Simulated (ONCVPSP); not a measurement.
# Building the ONCV potential for francium (Wu-Cohen, scalar-relativistic).

Input for ONCVPSP 4.0.1:

```
# ATOM AND REFERENCE CONFIGURATION
# atsym  z   nc   nv     iexc    psfile
  Fr 87.00   13    3  -118130      upf
#
#   n    l    f
    1    0    2.00
    2    0    2.00
    2    1    6.00
    3    0    2.00
    3    1    6.00
    3    2   10.00
    4    0    2.00
    4    1    6.00
    4    2   10.00
    4    3   14.00
    5    0    2.00
    5    1    6.00
    5    2   10.00
    6    0    2.00
    6    1    6.00
    6    2    1.00
#
# PSEUDOPOTENTIAL AND OPTIMIZATION
# lmax
    2
#
#   l,   rc,      ep,       ncon, nbas, qcut
    0    2.55    0.00    4    7    4.40
    1    2.60    0.00    4    9    5.30
    2    4.00    0.00    4    7    2.50
#
# LOCAL POTENTIAL
# lloc, lpopt,  rc(5),   dvloc0
    4    5    1.75    2.00
#
# VANDERBILT-KLEINMAN-BYLANDER PROJECTORs
# l, nproj, debl
    0    2    2.40
    1    2    1.00
    2    1    1.20
#
# MODEL CORE CHARGE
# icmod, fcfact, rcfact
    3    3.50    1.25
#
# LOG DERIVATIVE ANALYSIS
# epsh1, epsh2, depsh
   -3.00    5.00    0.02
#
# OUTPUT GRID
# rlmax, drl
    6.00    0.01
#
# TEST CONFIGURATIONS
# ncnf
    4
# nvcnf
#   n    l    f
    4
    6    0    2.00
    6    1    6.00
    6    2    0.00
    7    0    1.00
#
    3
    6    0    2.00
    6    1    6.00
    6    2    0.00
#
    4
    6    0    2.00
    6    1    6.00
    6    2    0.00
    7    0    0.50
#
    4
    6    0    2.00
    6    1    6.00
    6    2    0.50
    7    0    0.50
#
```

Command:

```bash
oncvpsp.x < Fr.dat > Fr.out
```

Resulting log (shortened: citation, most of the input echo, consistency checks and plot data are left out):

```
ONCVPSP  (Optimized Norm-Conservinng Vanderbilt PSeudopotential)
scalar-relativistic version 4.0.1

#   n    l    f        energy (Ha)
    1    0    2.00    -3.7268643E+03
    2    0    2.00    -6.8179086E+02
    2    1    6.00    -5.7611442E+02
    3    0    2.00    -1.6819345E+02
    3    1    6.00    -1.3842524E+02
    3    2   10.00    -1.1041866E+02
    4    0    2.00    -4.0707394E+01
    4    1    6.00    -3.0968198E+01
    4    2   10.00    -2.0436151E+01
    4    3   14.00    -9.0031542E+00
    5    0    2.00    -8.1793211E+00
    5    1    6.00    -5.3023651E+00
    5    2   10.00    -2.1445643E+00
    6    0    2.00    -1.0754412E+00
    6    1    6.00    -4.7687304E-01
    6    2    1.00    -2.1775872E-02

Reference configufation results
  iterations    36
  all-electron total energy (Ha)   -2.42570463D+04

Begin loop to  construct optimized pseudo wave functions
and semi-local pseudopoentials for all angular momenta

   Wellstate for l =  0  n =  8
     eigenvalue =   1.3246
     asymptotic potential =   1.8246
     half-point radius =  4.3491

Calculating optimized projector #   1

 for l=   0

    Fraction of norm inside rc  0.906111
    Optimizing pswf for qcut=   4.39 a_B^-1,  ecut=   9.65 Ha
    Residual kinetic energy error=  2.07D-05 Ha

    Energy error per electron        Cutoff
         Ha          eV             Ha
         0.01000     0.27211        5.39
         0.00100     0.02721        7.23
         0.00010     0.00272        8.86
         0.00001     0.00027       13.24

Calculating optimized projector #   2

 for l=   0

    Fraction of norm inside rc  0.195838
    Optimizing pswf for qcut=   4.39 a_B^-1,  ecut=   9.65 Ha
    Residual kinetic energy error=  2.97D-04 Ha

    Energy error per electron        Cutoff
         Ha          eV             Ha
         0.01000     0.27211        6.39
         0.00100     0.02721        8.56
         0.00010     0.00272       14.72
         0.00001     0.00027       25.38

   Wellstate for l =  1  n =  7
     eigenvalue =   0.5231
     asymptotic potential =   1.0231
     half-point radius =  4.1449

Calculating optimized projector #   1

 for l=   1

    Fraction of norm inside rc  0.714571
    Optimizing pswf for qcut=   5.30 a_B^-1,  ecut=  14.03 Ha
    Residual kinetic energy error=  4.45D-07 Ha

    Energy error per electron        Cutoff
         Ha          eV             Ha
         0.01000     0.27211        5.62
         0.00100     0.02721        8.64
         0.00010     0.00272       10.71
         0.00001     0.00027       12.24

Calculating optimized projector #   2

 for l=   1

    Fraction of norm inside rc  0.207255
    Optimizing pswf for qcut=   5.30 a_B^-1,  ecut=  14.03 Ha
    Residual kinetic energy error=  2.44D-06 Ha

    Energy error per electron        Cutoff
         Ha          eV             Ha
         0.01000     0.27211        6.35
         0.00100     0.02721        9.60
         0.00010     0.00272       11.61
         0.00001     0.00027       13.46

Calculating optimized projector #   1

 for l=   2

    Fraction of norm inside rc  0.207834
    Optimizing pswf for qcut=   2.50 a_B^-1,  ecut=   3.13 Ha
    Residual kinetic energy error=  5.54D-05 Ha

    Energy error per electron        Cutoff
         Ha          eV             Ha
         0.01000     0.27211        1.26
         0.00100     0.02721        2.16
         0.00010     0.00272        2.92
         0.00001     0.00027        5.16

Construct Vanderbilt / Kleinmman-Bylander projectors

B matrix Hermiticity error, ll=   0
   1   2   -2.6013E-04

  Orthonormal projector coefficients  5.5195E+00  7.7460E-01

B matrix Hermiticity error, ll=   1
   1   2    9.9086E-05

  Orthonormal projector coefficients  4.0293E+00  5.1750E-01

Model core correction analysis
  based on d2Exc/dn_idn_j

d2excae - all-electron derivatives

   -2.116903D-02   -1.657310D-02   -1.408935D-03
   -1.657309D-02   -1.864171D-02   -3.893379D-03
   -1.408682D-03   -3.892721D-03   -2.094517D-02

d2excps - pseudofunction derivatives with no core correction

   -3.523621D-02   -2.225943D-02   -1.702826D-03
   -2.226077D-02   -2.159605D-02   -4.062583D-03
   -1.702630D-03   -4.061907D-03   -2.096677D-02

rms 2nd derivative error    5.492704E-03

rmatch, rhocmatch    1.5277    1.7718

Teter function model core charge with specified parameters

d2excps - pseudofunction derivatives with core correction

   -2.481428D-02   -1.846223D-02   -1.589970D-03
   -1.846237D-02   -1.974952D-02   -4.012103D-03
   -1.589728D-03   -4.011433D-03   -2.096656D-02

rms 2nd derivative error    1.554473E-03

Pseudoatom total energy  -19.358554

Diagnostic tests using Vanderbilt-Kleinman-Bylander pseudopotentials
  1 or more projectors used as specified by nproj input data

   l    rcore       rmatch      e in        delta e   norm test  slope test

   0   2.5554115   2.6329993  -1.0754412  -0.0000000   1.0000811   1.0000808
   0   2.5554115   2.6329993   1.3245588   0.0000182   1.0001952   1.0001952

   1   2.6016854   2.6806782  -0.4768730  -0.0000013   1.0000570   1.0000639
   1   2.6016854   2.6806782   0.5231270   0.0000027   1.0001943   1.0001943

   2   4.0022977   4.1238161  -0.0217759   0.0000001   1.0000019   1.0000012

 Testing for bound ghosts
   n   l    E NL Schr. Eq   E Basis Diag.   E Cutoff

   1   0       -1.075441       -1.075436     29.08

   2   1       -0.476874       -0.476817     58.39

   3   2       -0.021776       -0.013215     11.42

 Testing for highly-localized positive-energy ghosts
       l    <radius>/rc     E Basis Diag.   E Cutoff

       0        0.258098        2.507555     29.08  WARNING - GHOST(+)

Test configuration 0

   n   l     f        eae           eps        diff
   1   0  2.0000-3726.86430367
   2   0  2.0000 -681.79085849
   2   1  6.0000 -576.11441581
   3   0  2.0000 -168.19345078
   3   1  6.0000 -138.42524500
   3   2 10.0000 -110.41866086
   4   0  2.0000  -40.70739396
   4   1  6.0000  -30.96819806
   4   2 10.0000  -20.43615063
   4   3 14.0000   -9.00315419
   5   0  2.0000   -8.17932113
   5   1  6.0000   -5.30236511
   5   2 10.0000   -2.14456426
   6   0  2.0000   -1.07544121   -1.07544126   -4.75D-08
   6   1  6.0000   -0.47687304   -0.47687429   -1.25D-06
   6   2  1.0000   -0.02177587   -0.02177578    8.92D-08

    Total energies and differences
      AE_ref= -2.42570463D+04  AE_tst= -2.42570463D+04  dif=  0.00D+00
      PS_ref= -1.93585539D+01  PS_tst= -1.93585539D+01  dif=  1.24D-13
      PSP excitation error= -1.24D-13

Test configuration 1

   n   l     f        eae           eps        diff
   1   0  2.0000-3726.83569163
   2   0  2.0000 -681.76276292
   2   1  6.0000 -576.08631666
   3   0  2.0000 -168.16532755
   3   1  6.0000 -138.39712183
   3   2 10.0000 -110.39056949
   4   0  2.0000  -40.67927170
   4   1  6.0000  -30.94008708
   4   2 10.0000  -20.40805883
   4   3 14.0000   -8.97506571
   5   0  2.0000   -8.15139681
   5   1  6.0000   -5.27451924
   5   2 10.0000   -2.11700932
   6   0  2.0000   -1.04860236   -1.04788794    7.14D-04
   6   1  6.0000   -0.45025556   -0.45007328    1.82D-04
   7   0  1.0000   -0.07743232   -0.07745598   -2.37D-05

    Total energies and differences
      AE_ref= -2.42570463D+04  AE_tst= -2.42571157D+04  dif= -6.94D-02
      PS_ref= -1.93585539D+01  PS_tst= -1.94280450D+01  dif= -6.95D-02
      PSP excitation error=  1.04D-04

Test configuration 2

   n   l     f        eae           eps        diff
   1   0  2.0000-3727.03063324
   2   0  2.0000 -681.95766532
   2   1  6.0000 -576.28119970
   3   0  2.0000 -168.36025671
   3   1  6.0000 -138.59204706
   3   2 10.0000 -110.58549696
   4   0  2.0000  -40.87417326
   4   1  6.0000  -31.13497744
   4   2 10.0000  -20.60294000
   4   3 14.0000   -9.16994370
   5   0  2.0000   -8.34611114
   5   1  6.0000   -5.46914227
   5   2 10.0000   -2.31144515
   6   0  2.0000   -1.24258453   -1.24214493    4.40D-04
   6   1  6.0000   -0.64130893   -0.64117336    1.36D-04

    Total energies and differences
      AE_ref= -2.42570463D+04  AE_tst= -2.42569719D+04  dif=  7.43D-02
      PS_ref= -1.93585539D+01  PS_tst= -1.92842540D+01  dif=  7.43D-02
      PSP excitation error=  4.72D-05

Test configuration 3

   n   l     f        eae           eps        diff
   1   0  2.0000-3726.92704192
   2   0  2.0000 -681.85409944
   2   1  6.0000 -576.17764596
   3   0  2.0000 -168.25667440
   3   1  6.0000 -138.48846723
   3   2 10.0000 -110.48191570
   4   0  2.0000  -40.77060872
   4   1  6.0000  -31.03141997
   4   2 10.0000  -20.49938836
   4   3 14.0000   -9.06639408
   5   0  2.0000   -8.24266518
   5   1  6.0000   -5.36575366
   5   2 10.0000   -2.20817404
   6   0  2.0000   -1.13967373   -1.13907261    6.01D-04
   6   1  6.0000   -0.54035662   -0.54020249    1.54D-04
   7   0  0.5000   -0.14153479   -0.14158857   -5.38D-05

    Total energies and differences
      AE_ref= -2.42570463D+04  AE_tst= -2.42570613D+04  dif= -1.51D-02
      PS_ref= -1.93585539D+01  PS_tst= -1.93737115D+01  dif= -1.52D-02
      PSP excitation error=  8.18D-05

Test configuration 4

   n   l     f        eae           eps        diff
   1   0  2.0000-3726.85008959
   2   0  2.0000 -681.77689544
   2   1  6.0000 -576.10045072
   3   0  2.0000 -168.17946980
   3   1  6.0000 -138.41126389
   3   2 10.0000 -110.40469589
   4   0  2.0000  -40.69341117
   4   1  6.0000  -30.95422074
   4   2 10.0000  -20.42218281
   4   3 14.0000   -8.98918781
   5   0  2.0000   -8.16543346
   5   1  6.0000   -5.28851579
   5   2 10.0000   -2.13085811
   6   0  2.0000   -1.06208196   -1.06170345    3.79D-04
   6   1  6.0000   -0.46366987   -0.46356177    1.08D-04
   6   2  0.5000   -0.01390922   -0.01390081    8.41D-06
   7   0  0.5000   -0.08368909   -0.08372977   -4.07D-05

    Total energies and differences
      AE_ref= -2.42570463D+04  AE_tst= -2.42570806D+04  dif= -3.43D-02
      PS_ref= -1.93585539D+01  PS_tst= -1.93928719D+01  dif= -3.43D-02
      PSP excitation error=  2.19D-05
```

The run took about 4.6 s on one core of a shared server CPU.
